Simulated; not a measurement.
Consider the ligand exchange at a Zn–C bond: `Cl[CH2][ZnH]` + H–F → `[F][ZnH]` + `CCl`.

Gas-phase electronic energies from the program, PBE0-D4/def2-TZVP geometries. CCSD(T)/CBS adds triple-zeta CCSD(T) − MP2 to the extrapolated MP2 energy (def2 sets, frozen cores). This one scheme is used for every species. DFT in def2-TZVPP. Scalar relativity is left out up to krypton.

CCSD(T)/CBS gives -106.5 kJ/mol.

(1) Another level gave -101.6 kJ/mol. Which?
A. B2PLYP/def2-TZVPP
B. MP2/def2-TZVPP
C. HF/def2-TZVPP
D. r2SCAN0-D4/def2-TZVPP

Largest T1 diagnostic among the species: 0.018.

Answers

(1) B. MP2/def2-TZVPP -101.6, r2SCAN0-D4 -109.4, HF/def2-TZVPP -130.7, B2PLYP -114.6 kJ/mol.

Leaving LDA and LC-ωPBE aside and taking each functional with its dispersion term where it has one, the values, not all of them listed here, spread over 15.7 kJ/mol, from B97M-V to revPBE-D4. LDA lies +9.6 kJ/mol from PBE without D4. In def2-TZVPP, CCSD(T) changes the Hartree–Fock value by +26.0 kJ/mol (the triples alone add +3.8 kJ/mol) and MP2 by +29.1 kJ/mol. At CCSD(T), def2-SVP lies −8.8 kJ/mol from the extrapolated value and def2-TZVPP +1.9 kJ/mol.

Wall-clock times of runs on species here (2 to 6 atoms): CCSD(T)/def2-SVP single point (2 runs), 0.15 to 0.45 s each; PBE0-D4/def2-TZVP vibrational analysis (4 runs), 1.2 to 59 s each. They ran on 2 threads of AMD EPYC 7R13 or Arm Neoverse V2 (where recorded). Some hosts were shared with other jobs. The program was a development build.
